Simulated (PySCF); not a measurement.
Computed with PySCF 2.14.0 with PBE-D3(BJ)/def2-TZVP // PBE0-D3(BJ)/def2-TZVP. Gas-phase values, no solvent. One relaxed conformer stands for a flexible species; it need not be the lowest. Excitations are Tamm–Dancoff values on a coarser integration grid. The basis has no diffuse functions, so Rydberg states are missing or too high.

Reference species (SMILES): `C=CCS` (C–C–C–S torsion -119°, C–C–S–H torsion 57°) (neutral, multiplicity 1).

```
Item                   Result
-------------------  --------
HOMO                 -5.63 eV
T1 excitation (TDA)   4.20 eV
```

Changed species: `CCC=S` (C–C–C–S torsion 120°).

Problem. Predict the effect on the HOMO and T1 excitation (TDA).

Solution. the HOMO goes up by 0.45 eV, to -5.18 eV; the T1 excitation (TDA) falls by 2.34 eV, to 1.86 eV.
